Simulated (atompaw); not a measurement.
# Cutoff test, protactinium (Pa), PAW (atompaw)

```json
{"Element": "Pa", "Generator": "atompaw 4.2.0.5", "Type": "PAW", "Functional": "PBE", "Relativity": "scalar-relativistic", "Frozen core": "[Xe] 4f14 5d10", "Valence charge": "13", "Reference configuration": "5f2 6s2 6p6 6d1 7s1.75 7p0.25", "Partial waves": "6s (bound): rc 2.60 bohr; 7s (bound): rc 3.00 bohr; 6p (bound): rc 2.35 bohr; 7p (bound): rc 3.00 bohr; 6d (bound): rc 2.90 bohr; 6d channel at 0.25 Ry: rc 3.00 bohr; 5f (bound): rc 3.00 bohr; 5f channel at 0.5 Ry: rc 3.00 bohr", "Local potential": "troulliermartins scheme with l = 4 at 0.5 Ry, radius 2.90 bohr", "Core correction": "smooth core density matched at 2.45 bohr", "Augmentation charge": "sinc compensation charge, radius 2.60 bohr; PAW radius 3.00 bohr; waves and projectors: modrrkj vanderbiltortho"}
```

The pseudo-atom Hamiltonian at the reference potential is diagonalised in spherical Bessel functions j_l(qr) that vanish at 20 bohr, with q² up to the cutoff. All-electron valence levels (Ry): 6s -3.3829, 7s -0.3220, 6p -1.6720, 7p -0.0983, 6d -0.1938, 5f -0.1977.

Q: How do the lowest levels (Ry) of each channel move with the cutoff, and are there ghosts?

A:

```csv
cutoff (Ry),s #1,s #2,p #1,p #2,d #1,d #2,f #1,Σ f·Δε (mRy)
8,-3.3818,-0.3219,-1.6568,-0.0977,-0.1931,0.0350,-0.1446,200.5
10,-3.3820,-0.3219,-1.6700,-0.0982,-0.1937,0.0350,-0.1862,37.5
12,-3.3826,-0.3220,-1.6716,-0.0982,-0.1938,0.0350,-0.1961,6.8
15,-3.3828,-0.3220,-1.6717,-0.0982,-0.1938,0.0350,-0.1972,3.5
18,-3.3828,-0.3220,-1.6719,-0.0982,-0.1938,0.0348,-0.1974,1.9
21,-3.3829,-0.3220,-1.6720,-0.0982,-0.1938,0.0348,-0.1976,0.7
25,-3.3829,-0.3220,-1.6720,-0.0982,-0.1938,0.0347,-0.1977,0.3
30,-3.3829,-0.3220,-1.6720,-0.0982,-0.1938,0.0347,-0.1977,0.2
400,-3.3829,-0.3220,-1.6720,-0.0982,-0.1938,0.0347,-0.1977,0.0
```

Result: no extra level below or beside the all-electron valence levels (s, p, d, f tested); 10 mRy is reached at 12 Ry and 1 mRy at 21 Ry.

Cost: the atompaw run behind this needed 14 s (wall time) on one thread (processor not recorded).
